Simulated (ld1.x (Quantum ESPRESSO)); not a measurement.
# Building the TM potential for bromine (Br) (LDA (PZ), scalar-relativistic).

```json
{
  "Element": "Br",
  "Generator": "ld1.x (Quantum ESPRESSO) 7.5",
  "Type": "norm-conserving Troullier–Martins (Kleinman–Bylander form)",
  "Functional": "LDA (PZ)",
  "Relativity": "scalar-relativistic",
  "Frozen core": "[Ar]",
  "Valence charge": "17",
  "Reference configuration": "3d10 4s2 4p5",
  "Partial waves": "4s (bound): rc 1.25 bohr; 4p (bound): rc 1.30 bohr; 3d (bound): rc 0.65 bohr",
  "Local potential": "all-electron potential smoothed inside 0.50 bohr (lloc = -1)",
  "Core correction": "none"
}
```

All-electron outer shells of the reference configuration (LDA (PZ), scalar-relativistic, ld1.x):

| shell | level (eV) | outermost node (bohr) | outermost maximum (bohr) |
| --- | --- | --- | --- |
| 3s | -237.20 | 0.23 | 0.48 |
| 3p | -173.21 | 0.21 | 0.48 |
| 3d | -67.00 | – | 0.43 |
| 4s | -20.32 | 0.67 | 1.41 |
| 4p | -8.01 | 0.70 | 1.66 |

Calculated quality:

```
Ghost test          : ghost states, extra bound levels that the all-electron valence spectrum of the same l lacks: s at -779.3 eV, p at -228.9 eV; a true bound ghost makes a file unfit for plane-wave use (spherical-Bessel basis up to 400 Ry, 20 bohr box)
Configuration tests : 1 of 9 tests not solved or not reliable; not counted: 3d9 4s2 4p5 (solver errors, printed error -3629 eV)
```

Generation and tests took about 1.5 s on one core of a shared server CPU.
